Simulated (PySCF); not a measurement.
An unknown shows these calculated signals:

¹H NMR (400 MHz, computed): δ 9.19 (s, 1H), 8.16 (m, 1H), 7.04 (m, 1H), 6.15 (m, 1H), 4.56 (s, 3H), 2.47 (s, 3H).

¹³C{¹H} NMR (computed): δ 161.5 (C), 154.1 (CH), 146.9 (C), 139.9 (CH), 132.4 (CH2), 129.1 (C), 24.6 (CH3).

Fast rotation and ring inversion assumed for equivalent nuclei, a single conformation, no relativistic terms, no solvent model. Geometry: GFN2-xTB; σ from GIAO-PBE0/pcSseg-1; PySCF 2.14.0 with density-fitted response routines.

Scale: ¹H and ¹³C vs TMS (reference shieldings calculated alike).

Q: Which of these does the molecule contain: a carboxylic acid, a Si–CH3 group, a Si–H bond, a non-aromatic C=C double bond, a vinyl group CH=CH2, a tert-butyl group?

A: 
- A carboxylic acid: no.
- A Si–CH3 group: no.
- A Si–H bond: yes (δH 4.56 (s)).
- A non-aromatic C=C double bond: yes.
- A vinyl group CH=CH2: yes (δC 132.4, 139.9; δH 8.16 (m), 6.15 (m), 7.04 (m)).
- A tert-butyl group: no.

The data belong to `C=Cc1nncc(C)c1[SiH3]`, C7H10N2Si; they needn't prove each group on their own.

Carbon signals by region: 1 in the far downfield region (above 160 ppm), 5 in the sp2 and nitrile region (100–160 ppm), 1 below 50 ppm. Above 160 ppm: 161.5, substituted aromatic carbon next to a ring nitrogen.

Shifts are as computed. Against solution values, carbons near 30 ppm lie about +3 ppm off and those near 130 ppm about +5 ppm. Of 1211 compounds with measured shifts, 218 miss one by over three times the rms of a fit or turn the order of signals round; such compounds aren't used in these exercises. Multiplicities follow the n + 1 count of equivalent neighbours, as no J values were calculated; m marks all less simple cases, F and P coupling included.

The PBE0/pcSseg-1 NMR shielding run behind this (20 atoms in its input) took 42 s (wall time) on one thread (processor not recorded).
